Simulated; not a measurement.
The gradient vanishes at this geometry of [YF2]+ (point group D∞h).

```xyz
3

Y      0.0000     0.0000     0.0000
F      0.0000     0.0000     1.9741
F      0.0000     0.0000    -1.9741
```
Charge +1, spin multiplicity 1.

Problem. Minimum or saddle, according to frozen-core CCSD(T)/def2-TZVP with def2 ECPs, restricted?

Solution. Saddle of order 2, 133i, 133i cm⁻¹. Vibrational wavenumbers (cm⁻¹): 133i, 133i, 629, 648. The lowest imaginary mode moves mainly F2, F3. Stepping along it and relaxing lowers the energy by 10.3 kcal/mol: the bonds are kept, in a shape that is bent, 114° (that point against this one: F–Y 1.93 against 1.97 Å; sorted bond angles differing by up to 66°), and the point group is then C2v (minimum). Frozen orbitals beyond the core potentials: 2.
